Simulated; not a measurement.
All-electron atom: the iron ion Fe6+ in [Ar] 3d(3/2: 1, 5/2: 0) 4s1 (not the ground configuration). Method: Dirac Kohn-Sham, PBE, spin-unpolarised, spherical densities, finite nucleus; Fermi nuclear charge, rms radius 3.7377 fm; computed with a radial shooting solver on a logarithmic mesh with Libxc functionals.

Unscreened Slater integrals over Kohn-Sham orbitals (eV). Large and small components are both included. Empty in this configuration: 3d5/2.

F0(4s1/2,4s1/2): 13.696
F0(4s1/2,3d3/2): 17.074
G2(4s1/2,3d3/2): 1.7721
F0(4s1/2,3p3/2): 17.103
G1(4s1/2,3p3/2): 1.5464
F0(4s1/2,3p1/2): 17.125
G1(4s1/2,3p1/2): 1.5417
F0(4s1/2,3d5/2): 17.068
G2(4s1/2,3d5/2): 1.7777
F0(3d3/2,3d3/2): 31.261
F2(3d3/2,3d3/2): 15.393
F0(3d3/2,3p3/2): 31.127
F2(3d3/2,3p3/2): 15.245
G1(3d3/2,3p3/2): 18.288
G3(3d3/2,3p3/2): 11.498
F0(3d3/2,3p1/2): 31.266
G1(3d3/2,3p1/2): 18.450
F0(3d3/2,3d5/2): 31.223
F2(3d3/2,3d5/2): 15.379
G2(3d3/2,3d5/2): 15.363
G4(3d3/2,3d5/2): 9.7633
F0(3p3/2,3p3/2): 31.307
F2(3p3/2,3p3/2): 15.851
F0(3p3/2,3p1/2): 31.441
G2(3p3/2,3p1/2): 15.902
F0(3p3/2,3d5/2): 31.091
F2(3p3/2,3d5/2): 15.237
G1(3p3/2,3d5/2): 18.294
G3(3p3/2,3d5/2): 11.501
F0(3p1/2,3p1/2): 31.577
F0(3p1/2,3d5/2): 31.229
G3(3p1/2,3d5/2): 11.574
F0(3d5/2,3d5/2): 31.185
F2(3d5/2,3d5/2): 15.365
F4(3d5/2,3d5/2): 9.7647

Timing: the calculation behind this took 0.05 s of wall time on one thread (processor not recorded).
